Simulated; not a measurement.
Results of a calculation; reference values are marked as such.
Successive ionisation energies (eV) of one element, from differences of total energies of ions in their ground configurations, starting at charge 22: 615.75, 645.67, 675.84, 706.22, 736.74, 818.77, 849.84, 1108.4, 1168.3, 1229.4, 1291.6, 1354.9, 1419.2, 1484.6, 1551.0, 1618.5, 1687.0, 1756.6, 1827.1, 1898.6, 1971.1, 2310.6. Level of theory: non-relativistic Kohn-Sham, LDA (Slater exchange, Perdew-Wang correlation), spin-unpolarised, spherical densities, point nucleus; relativity is left out, which matters for an element this heavy (a radial shooting solver on a logarithmic mesh with Libxc functionals). Which element is it?

Answer. Actinium (Z = 89). The first species listed is Ac22+ in [Kr] 4d10 4f14 5s2 5p5, the last Ac43+ in [Kr] 4d10.

Cost: 23 timed runs behind this took 0.11 to 0.15 s of wall time each (median 0.12 s), on one thread (processor not recorded).
